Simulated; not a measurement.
Ionisation ladder of gallium, from Ga22+ to Ga30+. Each ion is in the ground configuration listed by NIST, and IE = E(next ion) - E(this ion), with E = 0 for the bare nucleus. Method: scalar-relativistic Kohn-Sham, LDA (Slater exchange, VWN5 correlation), spin-polarised, spherical densities, finite nucleus; open shells are filled with parallel spins first; Fermi nuclear charge, rms radius 3.9973 fm; computed with a radial shooting solver on a logarithmic mesh with Libxc functionals.

| species | configuration | IE, Delta-SCF (eV) | -e(HOMO) (eV) | HOMO | IE, NIST (eV) | kind | error (eV) |
|---|---|---|---|---|---|---|---|
| Ga22+ | [He] 2s2 2p5 | 2134.5 | 2076.2 | 2p down | 2129 | semi-emp. | +5.5 |
| Ga23+ | [He] 2s2 2p4 | 2250.9 | 2193.4 | 2p down | 2258 | semi-emp. | -7.1 |
| Ga24+ | [He] 2s2 2p3 | 2411.4 | 2348.9 | 2p up | 2391 | semi-emp. | +20.4 |
| Ga25+ | [He] 2s2 2p2 | 2537.4 | 2474.7 | 2p up | 2544 | semi-emp. | -6.5 |
| Ga26+ | [He] 2s2 2p1 | 2662.3 | 2600.5 | 2p up | 2683 | semi-emp. | -20.7 |
| Ga27+ | [He] 2s2 | 2861.6 | 2815.0 | 2s | 2868 | semi-emp. | -6.4 |
| Ga28+ | [He] 2s1 | 2982.8 | 2936.3 | 2s up | 2984.4 | theory | -1.6 |
| Ga29+ | [He] | 12680.9 | 12491.6 | 1s | 12696.6 | theory | -15.7 |
| Ga30+ | 1s1 | 13210.4 | 13019.1 | 1s up | 13239.5 | theory | -29.1 |

Reference values: NIST Atomic Spectra Database (exp. = measured, semi-emp. = semi-empirical, theory = theoretical value adopted there). The ionisation energy per charge of the ion left behind rises most, in proportion, at Ga29+ ([He]), from 102.86 to 422.70 eV. Against the entries that are not theoretical the mean signed error is -0.1 % and the largest +0.9 %. Open shells are spherical and high-spin; term and fine-structure splittings are not resolved.

Cost: 9 timed runs behind this took 0.02 to 0.08 s of wall time each (median 0.06 s), on one thread (processor not recorded).
